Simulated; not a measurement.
Species: Np XXXII. Configuration: [Kr] 4d10 4f14 5s2 (the NIST ground configuration). All-electron calculation, scalar-relativistic Kohn-Sham, BLYP, spin-polarised, spherical densities, finite nucleus; Fermi nuclear charge, rms radius 5.7436 fm. Program: a radial shooting solver on a logarithmic mesh with Libxc functionals. Some entries of the table are withheld. Estimate them.

| orbital | occ. | eigenvalue (eV) | <1/r> (bohr^-1) |
|---|---|---|---|
| 1s | 2 | -119957.4 | 125.0 |
| 2s | 2 | -23261.64 | 29.48 |
| 2p | 6 | (1) | 24.50 |
| 3s | 2 | -6549.234 | 10.88 |
| 3p | 6 | -5485.355 | (2) |
| 3d | 10 | -4577.548 | 8.785 |
| 4s | 2 | -2308.177 | (3) |
| 4p | 6 | -1956.601 | (4) |
| 4d | 10 | -1608.852 | 3.835 |
| 4f | 14 | -1244.772 | 3.523 |
| 5s | 2 | -1101.673 | 2.382 |
| 5p | 0 | -972.3530 | 2.143 |
| 6s | 0 | -659.3628 | 1.423 |

Answer. 
(1) 2p eigenvalue (eV): -19425.11
(2) 3p <1/r> (bohr^-1): 9.478
(3) 4s <1/r> (bohr^-1): 4.789
(4) 4p <1/r> (bohr^-1): 4.219

The run behind this needed 0.27 s (wall time) on one thread (processor not recorded).
